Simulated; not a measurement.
Cu(CO)(OMe) (C2H3CuO2). Total charge 0; singlet. Geometry relaxed at PBE-D4/def2-SVP.

```xyz
8

Cu    0.5097    0.8150    0.8513
C     1.8738    1.6692    1.5737
O     2.8118    2.1926    1.9962
O    -0.8408   -0.0396    0.1276
C    -1.0339   -0.9484   -0.9011
H    -0.4729   -1.9082   -0.7578
H    -0.7336   -0.5537   -1.9060
H    -2.1142   -1.2269   -0.9838
```

**Question.** Estimate the harmonic wavenumbers at RKS PBE-D4/def2-SVP (unscaled). Is this a minimum?

**Answer.** 68, 72, 121, 163, 402, 408, 433, 599, 1117, 1136, 1185, 1411, 1413, 1426, 2109, 2851, 2902, 2926 cm⁻¹. Yes, no mode is imaginary beyond noise. Zero-point energy 124.1 kJ/mol. Hardware: 4 threads of Arm Neoverse V2 on a shared host. Wall time 30 s.
